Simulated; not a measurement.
Results of a calculation; reference values are marked as such.
No3+, 99 electrons, occupied as [Rn] 5f13. Code: a radial shooting solver on a logarithmic mesh with Libxc functionals. Model: scalar-relativistic Kohn-Sham, PW91, spin-polarised, spherical densities, point nucleus; open shells are filled with parallel spins first (spin-orbit coupling, left out, can overturn this in heavy ions).

Unscreened Slater integrals over Kohn-Sham orbitals (hartree). They are taken over the spin-up orbitals. Empty in this configuration: 7s.

\begin{tabular}{lr}
integral & value \\ \hline
F0(5f,5f) & 0.90657 \\
F2(5f,5f) & 0.44949 \\
F4(5f,5f) & 0.29382 \\
F6(5f,5f) & 0.21594 \\
F0(5f,6p) & 0.68744 \\
F2(5f,6p) & 0.29242 \\
G2(5f,6p) & 0.17923 \\
G4(5f,6p) & 0.13382 \\
F0(5f,6s) & 0.80912 \\
G3(5f,6s) & 0.24293 \\
F0(5f,7s) & 0.39684 \\
G3(5f,7s) & 0.023498 \\
F0(6p,6p) & 0.59870 \\
F2(6p,6p) & 0.32785 \\
F0(6p,6s) & 0.65994 \\
G1(6p,6s) & 0.39740 \\
F0(6p,7s) & 0.37867 \\
G1(6p,7s) & 0.046719 \\
F0(6s,6s) & 0.75574 \\
F0(6s,7s) & 0.39019 \\
G0(6s,7s) & 0.017845 \\
F0(7s,7s) & 0.31608 \\
\end{tabular}

Derived for the open shells (J is the average intra-shell exchange parameter used in DFT+U). 5f: F4/F2 = 0.654, F6/F2 = 0.480, J = (286 F2 + 195 F4 + 250 F6)/6435 = 0.03727 hartree.

The run behind this took 0.62 s on one thread (processor not recorded).
